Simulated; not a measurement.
Reactions of `C[SiH](F)[SiH2]Cl`.

Program: an electronic-structure code. Geometries: PBE0-D4/def2-TZVP. ΔE: electronic, gas phase. CCSD(T)/CBS adds triple-zeta CCSD(T) − MP2 to the extrapolated MP2 energy (def2 sets, frozen cores). This one scheme is used for every species. DFT in def2-TZVPP. Triplets are unrestricted, without spin–orbit coupling. def2 core potentials past Kr. For Sn, W outer-core shells are correlated without core-valence functions, which leaves a few kJ/mol of doubt a bond. One conformer a species, not always the lowest.

| reaction | CCSD(T)/CBS(def2) (kJ/mol) |
| --- | --- |
| `C[SiH](F)[SiH2]Cl` → `[CH2]` (triplet) + `F[SiH2][SiH2]Cl` | 488 |
| `C[SiH](F)[SiH2]Cl` + H₂S → `C[SiH](F)[SiH2]S` + HCl | ? |
| `C[SiH](F)[SiH2]Cl` + `N[SiH](O)O` → `C[SiH](F)[SiH2]O` + `N[SiH](O)Cl` | 19 |
| `C[SiH](F)[SiH2]Cl` + H₂O → `C[SiH](F)[SiH2]O` + HCl | 18 |
| `C[SiH](F)[SiH2]Cl` + `[NH2][W](=[O])([OH])=[S]` → `F[SiH2][SiH2]Cl` + `C[O][W]([NH2])(=[O])=[S]` | 95 |
| `C[SiH](F)[SiH2]Cl` → `C[SiH2][SiH](F)Cl` | -7 |
| `C[SiH](F)[SiH2]Cl` → `C[SiH](F)Cl` + `[SiH2]` | ? |
| `C[SiH](F)[SiH2]Cl` + `F[Si](F)(F)[SnH3]` → `C[SiH](F)[SnH3]` + `F[Si](F)(F)[SiH2]Cl` | 4 |
| `C[SiH](F)[SiH2]Cl` + NH₃ → `C[SiH](F)[SiH2]N` + HCl | 57 |
| `C[SiH](F)[SiH2]Cl` + BH₃ → `B[SiH2][SiH](C)F` + HCl | ? |

Task: Fill in the missing values. (Estimate.)

Result: the program gave: `C[SiH](F)[SiH2]Cl` + H₂S → `C[SiH](F)[SiH2]S` + HCl: +37.0 kJ/mol; `C[SiH](F)[SiH2]Cl` → `C[SiH](F)Cl` + `[SiH2]`: +207.8 kJ/mol; `C[SiH](F)[SiH2]Cl` + BH₃ → `B[SiH2][SiH](C)F` + HCl: +98.5 kJ/mol.

Largest T1 diagnostic: 0.022, for `[NH2][W](=[O])([OH])=[S]`.

Wall-clock times of runs on species here (2 to 13 atoms): PBE0-D4/def2-TZVPP single point (22 runs), 0.2 to 9.1 s each on 2 to 4 threads, plus one NVIDIA H100 GPU for one of the runs; PBE0-D4/def2-TZVP vibrational analysis (18 runs), 0.8 s to 11 min each on 2 to 4 threads, plus one NVIDIA H100 GPU for one of the runs. They ran on various AMD EPYC, Arm Neoverse and Intel Xeon processors (where recorded). Some hosts and some GPUs were shared, and the program was a development build.
